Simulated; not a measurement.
The aim was a calculation of C6H17NSi (SMILES CC(C)N([SiH3])C(C)C), singlet, at a GFN2-xTB geometry with B3LYP/STO-3G.

Here is a job for the program.
Input:
```yaml
crystal:
  periodic: [false, false, false]
  atoms:
    - {symbol: Si, position_ang: [0.00964820, 2.16625247, -0.11292371]}
    - {symbol: N, position_ang: [0.03368939, 0.46048960, 0.10864243]}
    - {symbol: C, position_ang: [-1.24680180, -0.20758598, 0.29880046]}
    - {symbol: C, position_ang: [-1.61127327, -1.23758448, -0.77067950]}
    - {symbol: C, position_ang: [-1.40986252, -0.80166207, 1.70439986]}
    - {symbol: C, position_ang: [1.26802003, -0.25931968, -0.16572697]}
    - {symbol: C, position_ang: [1.42896375, -0.66552917, -1.63780508]}
    - {symbol: C, position_ang: [1.53443434, -1.45484154, 0.74769233]}
    - {symbol: H, position_ang: [1.35141536, 2.65930406, 0.19228445]}
    - {symbol: H, position_ang: [-0.97309284, 2.72043425, 0.82002850]}
    - {symbol: H, position_ang: [-0.35783668, 2.58710710, -1.47735882]}
    - {symbol: H, position_ang: [-1.99093873, 0.59327979, 0.21832880]}
    - {symbol: H, position_ang: [-0.99759884, -2.13088847, -0.69540584]}
    - {symbol: H, position_ang: [-2.65060839, -1.53269075, -0.63972578]}
    - {symbol: H, position_ang: [-1.49798871, -0.80844555, -1.76287201]}
    - {symbol: H, position_ang: [-0.89813748, -1.75257544, 1.81011435]}
    - {symbol: H, position_ang: [-2.46668405, -0.96249847, 1.90740423]}
    - {symbol: H, position_ang: [-1.01819018, -0.10606484, 2.44218608]}
    - {symbol: H, position_ang: [2.06120301, 0.47044616, 0.03842959]}
    - {symbol: H, position_ang: [0.82065373, -1.52822017, -1.89047204]}
    - {symbol: H, position_ang: [1.14652456, 0.16452664, -2.28061352]}
    - {symbol: H, position_ang: [2.46958356, -0.91581266, -1.83351432]}
    - {symbol: H, position_ang: [1.43041294, -1.16733728, 1.79012338]}
    - {symbol: H, position_ang: [2.55435047, -1.79890332, 0.58636856]}
    - {symbol: H, position_ang: [0.86514852, -2.28348513, 0.53504263]}
basis:
  gaussian:
    orbital: STO-3G
hamiltonian:
  xc: b3lyp
```

Output, abridged:

```
Error: YAML parse error: error: line 31 column 5: unknown field `orbital`, expected one of orbitals, fitting, final_grid, nuclear_model, ghost_atoms, point_charges, symmetry_tolerance_ang, pivot_positions_ang, initial_orbitals, maximum_overlap, occupation
  --> <input>:31:5
   |
29 | basis:
30 |   gaussian:
31 |     orbital: STO-3G
   |     ^ unknown field `orbital`, expected one of orbitals, fitting, final_grid, nuclear_model, ghost_atoms, point_charges, symmetry_tolerance_ang, pivot_positions_ang, initial_orbitals, maximum_overlap, occupation
32 | hamiltonian:
33 |   xc: b3lyp
   |
```

Task: What went wrong, and how is it mended?

Result: A key is misspelt. The program stops before any SCF cycle: `Error: YAML parse error: error: line 31 column 5: unknown field 'orbital', expected one of orbitals, fitting, final_grid, nuclear_model, ghost_atoms, point_charges, symmetry_tolerance_ang, pivot_positions_ang, initial_orbitals, maximum_overlap, occupation`. Mend: orbitals.
Input:
```diff
   gaussian:
-    orbital: STO-3G
+    orbitals: STO-3G
 hamiltonian:
```
The mended run converges to -576.23068 Eh.
